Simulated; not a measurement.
Isoelectronic series with 29 electrons, each ion in its NIST ground configuration. All-electron calculation, scalar-relativistic Kohn-Sham, BLYP, spin-polarised, spherical densities, finite nucleus; open shells are filled with parallel spins first (spin-orbit coupling, left out, can overturn this in heavy ions); Fermi nuclear charge, rms radius of each element as measured or else 0.836 A^(1/3) + 0.57 fm. Program: a radial shooting solver on a logarithmic mesh with Libxc functionals. Total energies (hartree) and mean radii <r> (bohr):

Cu: configuration [Ar] 3d10 4s1; E (hartree) -1655.20790; 3d down 1.040; 4s up 2.894; 3d up 1.060
Rb8+: configuration [Ar] 3d10 4s1; E (hartree) -2963.00840; 3d down 0.5139; 4s up 1.246; 3d up 0.5152
Rh16+: configuration [Ar] 3d10 4s1; E (hartree) -4689.27552; 3d down 0.3609; 4s up 0.8460; 3d up 0.3614
I24+: configuration [Ar] 3d10 4s1; E (hartree) -6848.18359; 3d down 0.2801; 4s up 0.6438; 3d up 0.2803
Pm32+: configuration [Ar] 3d10 4s1; E (hartree) -9460.2780; 3d down 0.2291; 4s up 0.5186; 3d up 0.2293
Tm40+: configuration [Ar] 3d10 4s1; E (hartree) -12552.6502; 3d down 0.1939; 4s up 0.4324; 3d up 0.1940
Ir48+: configuration [Ar] 3d10 4s1; E (hartree) -16160.7954; 3d down 0.1679; 4s up 0.3688; 3d up 0.1680
At56+: configuration [Ar] 3d10 4s1; E (hartree) -20331.4661; 3d down 0.1479; 4s up 0.3195; 3d up 0.1480
Np64+: configuration [Ar] 3d10 4s1; E (hartree) -25126.9521; 3d down 0.1320; 4s up 0.2798; 3d up 0.1321
Md72+: configuration [Ar] 3d10 4s1; E (hartree) -30633.4726; 3d down 0.1191; 4s up 0.2468; 3d up 0.1191
Mt80+: configuration [Ar] 3d10 4s1; E (hartree) -36972.8343; 3d down 0.1083; 4s up 0.2185; 3d up 0.1083

Time and hardware: 11 timed runs behind this took 0.21 to 0.31 s of wall time each (median 0.22 s), on one thread (processor not recorded).
